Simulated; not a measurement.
`[CH3][AlH][O][GaH2]` + `BO` → `B[O][AlH][CH3]` + `[OH][GaH2]`  (ligand exchange at the Al–O bond)

Computed with an electronic-structure code on PBE0-D4/def2-TZVP structures; ΔE is electronic, products minus reactants. CBS: MP2 limit from def2 TZ/QZ plus the TZ coupled-cluster correction, frozen cores. This one scheme is used for every species. Functionals use def2-TZVPP. For Ga outer-core shells are correlated without core-valence functions, which leaves a few kJ/mol of doubt a bond. Scalar relativity is left out up to krypton. One conformer a species, not always the lowest.

`[CH3][AlH][O][GaH2]`:

```xyz
10

C     1.452   -1.389    0.541
Al    0.712    0.411    0.633
O    -0.693    0.773   -0.214
Ga   -2.164    1.195   -1.094
H     2.317   -1.517    1.197
H     0.704   -2.138    0.818
H     1.770   -1.627   -0.479
H     1.376    1.580    1.476
H    -3.509    0.986   -0.327
H    -1.965    1.727   -2.550
```

`BO`:

```xyz
5

B    -0.038   -0.196   -0.371
O     0.598    0.469    0.614
H     0.615   -0.496   -1.327
H    -1.205   -0.465   -0.275
H     0.030    0.687    1.358
```

`B[O][AlH][CH3]`:

```xyz
10

B    -1.215   -2.006   -0.591
O    -0.869   -0.793   -0.167
Al   -0.429    0.748    0.371
C     1.431    1.285    0.268
H    -1.534   -2.167   -1.742
H    -1.206   -2.933    0.180
H    -1.609    1.641    0.926
H     2.071    0.495   -0.132
H     1.813    1.562    1.256
H     1.547    2.169   -0.368
```

`[OH][GaH2]`:

Z-matrix (Å, degrees):
```
Ga
O 1 1.788
H 1 1.565 2 117.5
H 1 1.556 2 113.8 3 180.0
H 2 0.959 1 114.1 3 0.0
```

| level | ΔE (kcal/mol) | difference from CCSD(T)/CBS |
| --- | --- | --- |
| LDA (SPW92) | 2.2 | -0.6 |
| BLYP-D4 | 2.2 | -0.6 |
| PBE0-D4 | 2.7 | -0.1 |
| r2SCAN0-D4 | 2.7 | -0.1 |
| BHLYP-D4 | 3.1 | 0.3 |
| ωB97X-V | 2.8 | 0.0 |
| ωB97M-V | 2.7 | -0.1 |
| B2PLYP | 2.8 | 0.0 |
| revPBE | 2.0 | -0.8 |
| CAM-B3LYP | 2.4 | -0.4 |
| CCSD/def2-SVP | 5.3 | 2.5 |
| CCSD(T)/def2-SVP | 5.5 | 2.7 |
| MP2/def2-TZVPP | 3.6 | 0.8 |
| CCSD/def2-TZVPP | 3.4 | 0.6 |
| CCSD(T)/def2-TZVPP | 3.5 | 0.7 |
| SCS-MP2/def2-QZVPP | 3.1 | 0.3 |
| CCSD(T)/CBS | 2.8 | 0 |

Largest T1 diagnostic among the species: 0.015.

At CCSD(T), def2-SVP lies +2.7 kcal/mol from the extrapolated value and def2-TZVPP +0.7 kcal/mol. Leaving LDA and LC-ωPBE aside and taking each functional with its dispersion term where it has one, the values, not all of them listed here, spread over 0.9 kcal/mol, from BLYP-D4 to PBE-QIDH.

CCSD(T)/CBS has its own doubt, a few kJ/mol and more with outer-core shells, so smaller differences from it don't rank the levels.

Wall-clock times of runs on species here (5 to 10 atoms): BLYP-D4/def2-TZVPP single point (4 runs), 0.65 to 2.4 s each; PBE0-D4/def2-TZVPP single point (4 runs), 0.65 to 3.3 s each; r2SCAN0-D4/def2-TZVPP single point (4 runs), 1.3 to 6.5 s each; wB97M-V/def2-TZVPP single point (4 runs), 2.7 to 14 s each; PBE0-D4/def2-TZVP relaxation (4 runs), 3.9 s to 1.7 min each; PBE0-D4/def2-TZVP vibrational analysis (4 runs), 13 s to 2.2 min each. They ran on 2 to 4 threads of AMD EPYC 9R45 or Arm Neoverse V1 (where recorded). Some hosts were shared, so the times are rough. The program was a development build.
